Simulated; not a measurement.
`CBC=S` + `C[SiH](O)Cl` → `C[SiH](Cl)OC=S` + `BC`  (substitution at a C–B bond)

Gas-phase electronic energies from the program, PBE0-D4/def2-TZVP geometries. CCSD(T)/CBS is the MP2 limit (def2-TZVPP, def2-QZVPP) plus CCSD(T) − MP2 in def2-TZVPP, frozen cores. This one scheme is used for every species. DFT in def2-TZVPP. Each species was taken in one conformer, which may not be the lowest.

Task: Is it downhill or uphill in electronic energy at CCSD(T)/CBS, and by how much? (Best estimate.)

Result: The calculation gave: Uphill: ΔE = +58.8 kJ/mol.

Task: What do these levels give: ωB97X-V, PBE, PBE0, CCSD/def2-TZVPP, CCSD(T)/def2-TZVPP, HF/def2-QZVPP? (An estimate is asked.)

Result: The calculation gave: ωB97X-V 44.0, PBE 57.8, PBE0 55.4, CCSD/def2-TZVPP 53.2, CCSD(T)/def2-TZVPP 55.9, HF/def2-QZVPP 30.9 kJ/mol.

Largest T1 diagnostic among the species: 0.019.

In def2-TZVPP, CCSD(T) changes the Hartree–Fock value by +24.5 kJ/mol (the triples alone add +2.7 kJ/mol) and MP2 changes it by +26.1 kJ/mol.

Wall times of runs on species here: PBE0-D4/def2-TZVP vibrational analysis (3 runs), 38 s to 2.5 min each. They ran on 2 threads of Arm Neoverse V2 (where recorded). Some shared hosts; development build.
